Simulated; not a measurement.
`N[Si](O)(O)O`. Total charge 0; spin multiplicity 1.

Z-matrix (Å, degrees):
```
Si
O 1 1.640
O 1 1.634 2 107.2
N 1 1.697 2 118.5 3 -116.6
O 1 1.642 2 103.3 3 123.0
H 2 0.958 1 115.6 3 -137.8
H 3 0.958 1 115.3 2 27.2
H 4 1.006 1 119.6 2 84.0
H 4 1.006 1 121.3 2 -63.9
H 5 0.958 1 115.8 2 173.3
```

**Question.** What are the harmonic wavenumbers in cm⁻¹ at PBE0-D4/def2-TZVP (finite differences of forces, unscaled)? (Best estimate.)

**Answer.** The program gave: 128, 228, 245, 272, 310, 347, 363, 368, 409, 413, 768, 807, 839, 845, 857, 924, 991, 1006, 1580, 3622, 3717, 3926, 3931, 3932.

**Question.** Is this a minimum?

**Answer.** Yes, all 24 modes are real.

**Question.** Give the ideal-gas thermochemistry at 298.15 K and 1 bar (rigid rotor, harmonic oscillator; point group C1, symmetry number 1).

**Answer.** Zero-point energy 184.4 kJ/mol; H(298) − E = 206.6 kJ/mol; entropy 342.2 J/(mol·K), of which translation 165.7, rotation 109.2, vibration 67.3; G(298) − E = 104.6 kJ/mol.

**Question.** Rotational constants (cm⁻¹)?

**Answer.** 0.1392, 0.1322, 0.1183.

Wall-clock times of runs on this molecule (10 atoms): PBE0-D4/def2-TZVP relaxation, 17 s; PBE0-D4/def2-TZVP vibrational analysis, 44 s. They ran on 4 threads of AMD EPYC 9R45. The hosts were shared, and the program was a development build.
